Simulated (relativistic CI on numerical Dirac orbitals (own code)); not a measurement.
# Slater and spin-orbit integrals, Cf⁴⁴⁺

These numbers are calculated, not measured: Dirac-Coulomb-Breit CI, KLI orbitals optimised for each configuration, a model potential for QED, unscaled Slater integrals (own radial code, finite nucleus).

Slater integrals F^k, G^k are unscaled and averaged over j, outside the closed core [Ar] 3d10 4d10; ζ comes from projecting the Hamiltonian with its Breit term on Σ l·s of the shell.

- 4s2 4p6 4f8: F^2(4f,4f) = 370410, F^4(4f,4f) = 242320, F^6(4f,4f) = 177490, ζ(4f) = 43945 cm⁻¹; <r>(4f) = 0.2855, <r^2>(4f) = 0.09291 (bohr units).
- 4s2 4p6 4f7 5s: F^2(4f,4f) = 372850, F^4(4f,4f) = 244010, F^6(4f,4f) = 178770, ζ(4f) = 44607, G^3(4f,5s) = 50099 cm⁻¹; <r>(4f) = 0.2839, <r^2>(4f) = 0.09185, <r>(5s) = 0.5073, <r^2>(5s) = 0.2874 (bohr units).
- 4s2 4p5 4f9: ζ(4p) = 1.9484e+06, F^2(4f,4f) = 369920, F^4(4f,4f) = 241970, F^6(4f,4f) = 177230, F^2(4p,4f) = 337870, G^2(4p,4f) = 270520, G^4(4p,4f) = 197560, ζ(4f) = 43564 cm⁻¹; <r>(4p) = 0.2983, <r^2>(4p) = 0.1012, <r>(4f) = 0.2858, <r^2>(4f) = 0.09313 (bohr units).

Averages of the first 5 configurations, taken without configuration mixing, which lowers the lowest level and can move excited configurations by several eV; other configurations of the list can lie among them:

| Configuration | Parity | States | Average energy above the lowest level (eV) |
| --- | --- | --- | --- |
| 4s2 4p6 4f8 | even | 3003 | 62.1 |
| 4s2 4p6 4f7 5s | odd | 6864 | 435.3 |
| 4s2 4p5 4f9 | even | 12012 | 925.7 |
| 4s 4p6 4f9 | odd | 4004 | 1356.6 |
| 4p6 4f9 5s | odd | 4004 | 3029.7 |

Time and hardware: the run behind this needed 1.1 s of wall time on one thread (processor not recorded).
